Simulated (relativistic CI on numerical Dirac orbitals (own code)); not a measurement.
## Line list: Electric-dipole lines, Rn41+

Computed by Dirac-Coulomb-Breit CI, KLI orbitals optimised for each configuration, model QED (radiative potential, 1s self-energy scaled to tabulated hydrogen-like ionisation energies), unscaled Slater integrals (own radial code, finite nucleus).

CI space (outside the closed core [Ar] 3d10): 4s2.4p6.4d9, 4s2.4p6.4d8.4f, 4s2.4p5.4d10, 4s.4p6.4d10, 4s2.4p5.4d9.4f, 4s.4p6.4d9.4f, 4s2.4p6.4d8.5s, 4s2.4p6.4d7.4f.5s, 4s2.4p6.4d8.5p, 4s2.4p6.4d8.5d, 4s2.4p5.4d9.5s. Double excitations out of closed p, d and f shells are left out; levels of such configurations are missing from the list, as are those of other unlisted configurations, and high levels can miss mixing partners.

| λ vac (Å) | Lower | Upper | A (s⁻¹) | E lower (Ry) | E upper (Ry) |
| --- | --- | --- | --- | --- | --- |
| 28.573 | 4s2.4p6.4d9 2D_3/2 [2] | 4s2.4p5.4d10 2P°_1/2 [85] | 1.02e+13 | 2.8088 | 34.7019 |
| 29.122 | 4s2.4p6.4d8.4f 2K°_15/2 [50] | 4s2.4p5.4d9.4f 2I_13/2 [197] | 4.35e+12 | 22.3727 | 53.6638 |
| 29.155 | 4s2.4p6.4d8.4f 2K°_13/2 [37] | 4s2.4p5.4d9.4f 2I_11/2 [185] | 4.31e+12 | 21.6494 | 52.9056 |
| 33.684 | 4s2.4p5.4d10 2P°_3/2 [3] | 4s2.4p5.4d9.4f 2D_5/2 [159] | 2.67e+12 | 18.2852 | 45.3387 |
| 33.738 | 4s2.4p5.4d10 2P°_3/2 [3] | 4s2.4p5.4d9.4f 2P_3/2 [158] | 2.29e+12 | 18.2852 | 45.2954 |
| 34.332 | 4s2.4p5.4d10 2P°_3/2 [9] | 4s2.4p5.4d9.4f 2D_5/2 [159] | 3.17e+12 | 18.7960 | 45.3387 |
| 34.388 | 4s2.4p5.4d10 2P°_3/2 [9] | 4s2.4p5.4d9.4f 2P_3/2 [158] | 2.84e+12 | 18.7960 | 45.2954 |
| 36.042 | 4s2.4p6.4d9 2D_5/2 [1] | 4s2.4p6.4d8.4f 2P°_3/2 [76] | 7.82e+12 | 0.0000 | 25.2834 |
| 36.112 | 4s2.4p6.4d9 2D_5/2 [1] | 4s2.4p6.4d8.4f 2F°_7/2 [75] | 7.22e+12 | 0.0000 | 25.2344 |
| 36.226 | 4s2.4p6.4d9 2D_3/2 [2] | 4s2.4p6.4d8.4f 2F°_5/2 [84] | 7.36e+12 | 2.8088 | 27.9636 |
| 36.270 | 4s2.4p6.4d9 2D_5/2 [1] | 4s2.4p6.4d8.4f 2D°_5/2 [73] | 6.45e+12 | 0.0000 | 25.1247 |
| 36.726 | 4s2.4p6.4d9 2D_3/2 [2] | 4s2.4p6.4d8.4f 2D°_3/2 [83] | 6.80e+12 | 2.8088 | 27.6216 |
| 44.200 | 4s2.4p6.4d8.4f 4I°_15/2 [13] | 4s2.4p5.4d9.4f 4H_13/2 [117] | 1.87e+12 | 19.3006 | 39.9173 |
| 44.315 | 4s2.4p6.4d8.4f 2I°_13/2 [6] | 4s2.4p5.4d9.4f 4H_11/2 [108] | 1.64e+12 | 18.7369 | 39.3003 |
| 44.383 | 4s2.4p6.4d8.4f 4H°_13/2 [18] | 4s2.4p5.4d9.4f 4G_11/2 [118] | 1.40e+12 | 19.4935 | 40.0256 |
| 44.407 | 4s2.4p6.4d8.4f 2H°_9/2 [15] | 4s2.4p5.4d9.4f 2G_7/2 [116] | 1.05e+12 | 19.3283 | 39.8491 |
| 44.614 | 4s2.4p6.4d8.4f 4H°_11/2 [10] | 4s2.4p5.4d9.4f 2G_9/2 [109] | 1.11e+12 | 18.9234 | 39.3489 |
| 44.650 | 4s2.4p6.4d8.4f 4G°_9/2 [8] | 4s2.4p5.4d9.4f 2F_7/2 [106] | 8.48e+11 | 18.7848 | 39.1940 |
| 47.826 | 4s2.4p6.4d8.4f 2I°_13/2 [6] | 4s2.4p5.4d9.4f 2I_13/2 [88] | 4.37e+11 | 18.7369 | 37.7905 |
| 48.297 | 4s2.4p6.4d8.4f 4I°_15/2 [13] | 4s2.4p5.4d9.4f 4I_15/2 [90] | 4.24e+11 | 19.3006 | 38.1687 |

Terms are leading LS components. Brackets give the number of a level in order of energy, since labels repeat. The list gives strong lines, with weight on those to low levels, without lines whose two gauges differ by over a factor of 2.5, among the lowest 200 of 793 levels, so that lines to higher ones, which can be the strongest, are missing. Levels whose partners in the same complex of configurations lie outside the list can be far off, and so can their lines. Rates are taken at the computed energies, electric ones in the length gauge.

At this charge energies of transitions that change n are usually good to better than 1 %, and those within a shell (Δn = 0) to a few per cent.

LS names give the leading component of a level, which can be under half, so a name can repeat, a term be missing and a line seem to break the LS rules.

The run behind this took 1.3 s on one thread of Arm Neoverse N1. The host was shared with other jobs, which can slow a run.
